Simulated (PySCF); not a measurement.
# A survey of ³¹P NMR shifts

- structure optimised with GFN2-xTB
- σ from GIAO-PBE0/pcSseg-1
- program: PySCF 2.14
- equivalent nuclei averaged, isolated molecule, non-relativistic, one computed conformer

Shieldings were converted by a linear fit to measured shifts: ³¹P (scatter 18.1 ppm rms vs H3PO4, solution or neat liquid). Occasional misses reach two or three times the rms, and more in compound classes unlike the fitted ones.

Task: Give the ³¹P shifts of `C=C(C)[Si@@H](P)/C=C/[SiH2]N`, `C#Cc1pcc(C=C)c(C)p1`, `C=C/C=C/CN([SiH3])[SiH2]P`, `C=C/C=C\CN([SiH3])[SiH2]P`, `C=C[C@@H]1C[C@@H]1[Si@@H](P)N[SiH3]`.

Result: 
```tsv
compound	environment	δ (ppm)
C=C(C)[Si@@H](P)/C=C/[SiH2]N	phosphorus bonded to Si, 2 H	-222.6
[CH:1]#[C:2][c:3]1[p:4][cH:5][c:6]([CH:7]=[CH2:8])[c:9]([CH3:10])[p:11]1	P11: phosphorus bonded to 2 C, in a 6-membered ring	252.5
[CH:1]#[C:2][c:3]1[p:4][cH:5][c:6]([CH:7]=[CH2:8])[c:9]([CH3:10])[p:11]1	P4: phosphorus bonded to 2 C, in a 6-membered ring	244.5
C=C/C=C/CN([SiH3])[SiH2]P	phosphorus bonded to Si, 2 H	-246.4
C=C/C=C\CN([SiH3])[SiH2]P	phosphorus bonded to Si, 2 H	-244.2
C=C[C@@H]1C[C@@H]1[Si@@H](P)N[SiH3]	phosphorus bonded to Si, 2 H	-230.2
```

Run times: 5 timed runs behind this (PBE0/pcSseg-1 NMR shielding; inputs of 19 to 23 atoms) took 49 to 86 s of wall time each (median 61 s), on one thread of Arm Neoverse V1 or Intel Xeon 6975P-C. The hosts were shared with other jobs, which can slow a run.
